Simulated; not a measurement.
Reactions of C2H6AsNO (`NC([AsH2])C=O`).

Gas-phase electronic energies from the program, PBE0-D4/def2-TZVP geometries. CCSD(T)/CBS is the MP2 limit (def2-TZVPP, def2-QZVPP) plus CCSD(T) − MP2 in def2-TZVPP, frozen cores. This one scheme is used for every species, atoms too. Functionals use def2-TZVPP. No spin–orbit coupling; open shells (•) take unrestricted orbitals. Spin–orbit coupling would lower the free atoms: a little for C, O. Bonds to As are less sure, by a few kJ/mol each and by 10 to 20 or more in all where they break to atoms, as the def2 sets lack core-valence functions. Scalar relativity is left out up to krypton. One conformer a species, not always the lowest.

| reaction | CCSD(T)/CBS(def2) (kJ/mol) |
| --- | --- |
| `NC([AsH2])C=O` + CH₄ → `CC(N)C=O` + arsine | 15 |
| `NC([AsH2])C=O` + H₂S → `NC(S)C=O` + arsine | 21 |
| `NC([AsH2])C=O` + SiH₄ → `NC([SiH3])[AsH2]` + `C=O` | 14 |
| `NC([AsH2])C=O` → As• + 2 C• + 6 H• + N• + O• | ? |

Task: Fill in the missing values. (Best estimate.)

Result: Computed: `NC([AsH2])C=O` → As• + 2 C• + 6 H• + N• + O•: +3943.0 kJ/mol.

Largest T1 diagnostic: 0.015, for `C=O`.

Wall times of runs on species here (3 to 12 atoms): PBE0-D4/def2-TZVPP single point (9 runs), 0.25 to 4.1 s each on 2 to 4 threads; MP2/def2-QZVPP single point (4 runs), 16 to 33 s each on 4 threads. They ran on various AMD EPYC, Arm Neoverse and Intel Xeon processors (where recorded). Some hosts were shared with other jobs. The program was a development build.
